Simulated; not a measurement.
At2+, 83 electrons, occupied as [Hg] 6p3.

All-electron calculation, Dirac Kohn-Sham, PBE, spin-unpolarised, spherical densities, finite nucleus; open shells fill j = l - 1/2 first; Fermi nuclear charge, rms radius 5.5391 fm. Program: a radial shooting solver on a logarithmic mesh with Libxc functionals.

Energy parts (hartree):
part                       energy
total                 -22918.5800
kinetic                27020.0199
electron-nucleus      -58225.7279
Hartree                 8702.1530
exchange-correlation    -415.0250

Orbitals (lengths in bohr, moments of r in powers of bohr):
1s1/2: occ. 2; eigenvalue (hartree) -3516.529; <r> 0.01529; <1/r> 107.1; small-component weight 1.06e-01
2s1/2: occ. 2; eigenvalue (hartree) -637.5089; <r> 0.06359; <1/r> 26.67; small-component weight 2.46e-02
2p1/2: occ. 2; eigenvalue (hartree) -613.4267; <r> 0.05196; <1/r> 26.64; small-component weight 2.48e-02
2p3/2: occ. 4; eigenvalue (hartree) -517.8895; <r> 0.06126; <1/r> 20.80; small-component weight 2.15e-02
3s1/2: occ. 2; eigenvalue (hartree) -156.0307; <r> 0.1653; <1/r> 9.767; small-component weight 8.34e-03
3p1/2: occ. 2; eigenvalue (hartree) -145.0461; <r> 0.1559; <1/r> 9.680; small-component weight 8.30e-03
3p3/2: occ. 4; eigenvalue (hartree) -123.5096; <r> 0.1728; <1/r> 8.149; small-component weight 7.36e-03
3d3/2: occ. 4; eigenvalue (hartree) -105.5064; <r> 0.1498; <1/r> 8.051; small-component weight 7.25e-03
3d5/2: occ. 6; eigenvalue (hartree) -100.9770; <r> 0.1548; <1/r> 7.719; small-component weight 7.00e-03
4s1/2: occ. 2; eigenvalue (hartree) -37.25655; <r> 0.3632; <1/r> 4.162; small-component weight 2.92e-03
4p1/2: occ. 2; eigenvalue (hartree) -32.42201; <r> 0.3632; <1/r> 4.054; small-component weight 2.82e-03
4p3/2: occ. 4; eigenvalue (hartree) -27.04390; <r> 0.3983; <1/r> 3.526; small-component weight 2.46e-03
4d3/2: occ. 4; eigenvalue (hartree) -19.17838; <r> 0.4000; <1/r> 3.334; small-component weight 2.26e-03
4d5/2: occ. 6; eigenvalue (hartree) -18.17530; <r> 0.4110; <1/r> 3.218; small-component weight 2.17e-03
4f5/2: occ. 6; eigenvalue (hartree) -7.92679; <r> 0.4149; <1/r> 2.906; small-component weight 1.81e-03
4f7/2: occ. 8; eigenvalue (hartree) -7.68812; <r> 0.4208; <1/r> 2.862; small-component weight 1.78e-03
5s1/2: occ. 2; eigenvalue (hartree) -7.49365; <r> 0.7896; <1/r> 1.769; small-component weight 8.35e-04
5p1/2: occ. 2; eigenvalue (hartree) -5.76471; <r> 0.8348; <1/r> 1.652; small-component weight 7.46e-04
5p3/2: occ. 4; eigenvalue (hartree) -4.66932; <r> 0.9203; <1/r> 1.458; small-component weight 6.30e-04
5d3/2: occ. 4; eigenvalue (hartree) -2.20518; <r> 1.099; <1/r> 1.199; small-component weight 4.43e-04
5d5/2: occ. 6; eigenvalue (hartree) -2.06077; <r> 1.136; <1/r> 1.156; small-component weight 4.17e-04
6s1/2: occ. 2; eigenvalue (hartree) -1.34274; <r> 1.894; <1/r> 0.6859; small-component weight 1.61e-04
6p1/2: occ. 2; eigenvalue (hartree) -0.93191; <r> 2.192; <1/r> 0.5856; small-component weight 1.19e-04
6p3/2: occ. 1; eigenvalue (hartree) -0.79528; <r> 2.443; <1/r> 0.5184; small-component weight 9.55e-05

The highest occupied level is 6p3/2 at -21.641 eV. The density falls to 0.001 e/bohr^3 at r = 3.98 bohr.

Run time: the calculation behind this took 0.21 s of wall time on one thread (processor not recorded).
